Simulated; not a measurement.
Co I, configuration [Ne] 3s2 3p4 3d7 4s2 4d2 (not the ground configuration).

Calculated with a radial shooting solver on a logarithmic mesh with Libxc functionals: scalar-relativistic Kohn-Sham, BLYP, spin-polarised, spherical densities, point nucleus; open shells are filled with parallel spins first.

Energy parts (hartree):
total: -1388.08678
kinetic: 1406.19215
electron-nucleus: -3303.78225
Hartree: 568.25636
exchange-correlation: -58.75305

Orbitals (lengths in bohr, moments of r in powers of bohr):
| orbital | occ. | eigenvalue (hartree) | <r^2> | <1/r> |
|---|---|---|---|---|
| 1s up | 1 | -280.3984 | 0.004245 | 27.03 |
| 1s down | 1 | -280.3586 | 0.004244 | 27.04 |
| 2s up | 1 | -34.13369 | 0.07707 | 5.815 |
| 2s down | 1 | -34.03555 | 0.07680 | 5.823 |
| 2p up | 3 | -29.42150 | 0.06208 | 5.711 |
| 2p down | 3 | -29.32512 | 0.06185 | 5.717 |
| 3s up | 1 | -4.77693 | 0.6608 | 1.873 |
| 3s down | 1 | -4.51071 | 0.6742 | 1.855 |
| 3p up | 3 | -3.40959 | 0.7283 | 1.743 |
| 3p down | 1 | -3.15303 | 0.7518 | 1.720 |
| 3d up | 5 | -1.21891 | 0.9715 | 1.453 |
| 3d down | 2 | -0.99479 | 1.089 | 1.406 |
| 4s up | 1 | -0.56743 | 5.778 | 0.5888 |
| 4s down | 1 | -0.52575 | 6.010 | 0.5745 |
| 4d up | 2 | -0.03965 | 38.93 | 0.2285 |

The highest occupied level is 4d up at -1.079 eV. The density falls to 0.001 e/bohr^3 at r = 5.28 bohr. Summed over all electrons, <r^2> = 101.5 bohr^2, which gives a Langevin (diamagnetic) susceptibility term of -80.4 x 10^-6 cm^3/mol.

The calculation behind this took 0.25 s of wall time on one thread (processor not recorded).
